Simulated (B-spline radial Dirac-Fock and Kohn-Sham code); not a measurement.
## Electron momentum distribution of Bh⁷⁷⁺: Compton profiles

System: Bh⁷⁷⁺, 1s2 2s2 2p6 3s2 3p6 3d10 4s2 (predicted ground configuration).

Input of the calculation (task.json; shells as n, l, electrons):

```json
{"items": [{
  "Z": 107,
  "q": 77,
  "cfg": [[1, 0, 2], [2, 0, 2], [2, 1, 6], [3, 0, 2], [3, 1, 6], [3, 2, 10], [4, 0, 2]],
  "A": 270,
  "rrms": 5.9733,
  "do": ["scatter"],
  "s": [0.0, 0.08, 0.1, 0.12, 0.14, 0.16, 0.19, 0.23, 0.27, 0.32, 0.37, 0.44, 0.52, 0.62, 0.73, 0.86, 1.02, 1.2, 1.42, 1.67, 1.98, 2.33, 2.76],
  "pz": [0, 0.1, 0.2, 0.3, 0.4, 0.5, 0.6, 0.8, 1.0, 1.2, 1.4, 1.6, 1.8, 2.0, 2.5, 3.0, 4.0, 5.0, 7.0, 10.0, 15.0, 20.0, 30.0, 40.0, 60.0, 100.0],
  "hv_scatter": [1000, 2000, 5000, 10000, 100000, 200000, 500000, 1000000]
}]}
```

Launch: `python xray_run.py task.json out`

Model: the impulse approximation on Dirac-Fock densities. Program: an atomic code on a B-spline grid. pz is in atomic units of momentum; subshell profiles are per electron, for a selection of subshells; open shells are spread over both j values by their weights.

```tsv
pz	J total	J 1s1/2	J 2s1/2	J 2p3/2	J 4s1/2
4	0.6557	0.00569	0.0202	0.0127	0.0441
5	0.6250	0.00568	0.0199	0.0127	0.0333
7	0.5694	0.00565	0.0190	0.0127	0.0177
10	0.5043	0.00560	0.0173	0.0126	0.0107
15	0.3923	0.00549	0.0138	0.0121	0.00884
20	0.2768	0.00533	0.0102	0.0111	0.00343
30	0.1373	0.00490	0.00455	0.00811	0.00119
40	0.07369	0.00440	0.00173	0.00510	0.000790
60	0.02621	0.00333	0.000498	0.00164	9.16e-05
100	0.007021	0.00169	0.000405	0.000175	3.44e-05
```

Question: What is the peak value J(0), and which subshell contributes most to it?

Answer: J(0) = 0.7332. The 4s1/2 subshell gives the largest part, 20 %.

Mean momentum ⟨p⟩ by subshell (a.u.): 1s1/2 156, 2s1/2 55.0, 2p1/2 70.2, 2p3/2 49.7, 3s1/2 26.8, 3p1/2 31.6, 3p3/2 25.8, 3d3/2 30.6, 3d5/2 29.1, 4s1/2 16.6.
